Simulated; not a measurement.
Mulliken charges of `F/C(Cl)=C\[SiH3]` from ωB97M-V/def2-TZVPP (PBE0-D4/def2-TZVP geometry).

| atom | x (Å) | y (Å) | z (Å) | charge (e) |
| --- | --- | --- | --- | --- |
| F1 | -1.535 | -1.321 | 0.178 | -0.159 |
| C2 | -1.378 | -0.034 | 0.457 | 0.200 |
| Cl3 | -2.811 | 0.634 | 1.108 | -0.016 |
| C4 | -0.241 | 0.604 | 0.240 | -0.284 |
| Si5 | 1.258 | -0.235 | -0.480 | 0.209 |
| H6 | -0.218 | 1.654 | 0.504 | 0.110 |
| H7 | 2.325 | 0.787 | -0.620 | -0.026 |
| H8 | 1.736 | -1.323 | 0.411 | -0.018 |
| H9 | 0.952 | -0.812 | -1.814 | -0.017 |

Problem. By hand: the dipole of these point charges (1 e Å = 4.8032 D).

Solution. Σ q r = (0.213, 0.172, -0.028) e Å, of length 0.275 e Å = 1.32 D.

Problem. How does the dipole of the full density compare? (An estimate is asked.)

Solution. The calculation gave: (0.079, 0.188, 0.022) e Å, 0.99 D; the point charges give 1.33 times that, at 31° from its direction.

Point charges leave out the atoms' own dipoles, such as those of lone pairs, and Mulliken's split depends on the basis, so the two needn't agree.

Wall-clock times of runs on this molecule (9 atoms): PBE0-D4/def2-TZVPP single point, 2.1 s; wB97M-V/def2-TZVPP single point, 8 s; PBE0-D4/def2-TZVP relaxation, 20 s. They ran on 4 threads of Arm Neoverse V2. The hosts were shared with other jobs. The program was a development build.
